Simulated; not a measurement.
System: C₃H₁₁NSi (charge 0, singlet). SMILES: C[Si](C)(C)N

Atoms: C1, Si2, C3, C4, N5, H6, H7, H8, H9, H10, H11, H12, H13, H14, H15, H16. Bonds: C1-Si2, C1-H6, C1-H7, C1-H8, Si2-C3, Si2-C4, Si2-N5, C3-H9, C3-H10, C3-H11, C4-H12, C4-H13, C4-H14, N5-H15, N5-H16.

Optimised bond lengths (Å) and angles (degrees) at several levels: HF/def2-TZVP with the program; PBE/def2-TZVP with the program; r2SCAN/def2-TZVP with the program.

| coordinate | HF/def2-TZVP | PBE/def2-TZVP | r2SCAN/def2-TZVP |
|---|---|---|---|
| C1-Si2 | 1.879 | 1.883 | [?] |
| C1-H6 | 1.085 | 1.100 | [?] |
| C1-H7 | 1.087 | 1.101 | [?] |
| Si2-C3 | 1.885 | 1.892 | [?] |
| Si2-C4 | 1.879 | 1.883 | [?] |
| Si2-N5 | 1.723 | 1.748 | [?] |
| N5-H15 | 0.995 | 1.018 | [?] |
| Si2-C1-H6 | 111.1 | 111.0 | 111.1 |
| Si2-C1-H7 | 111.2 | 111.3 | 111.2 |

Task: Complete the blanks.

Result: 
- C1-Si2, r2SCAN/def2-TZVP: 1.870
- C1-H6, r2SCAN/def2-TZVP: 1.093
- C1-H7, r2SCAN/def2-TZVP: 1.094
- Si2-C3, r2SCAN/def2-TZVP: 1.879
- Si2-C4, r2SCAN/def2-TZVP: 1.870
- Si2-N5, r2SCAN/def2-TZVP: 1.733
- N5-H15, r2SCAN/def2-TZVP: 1.010
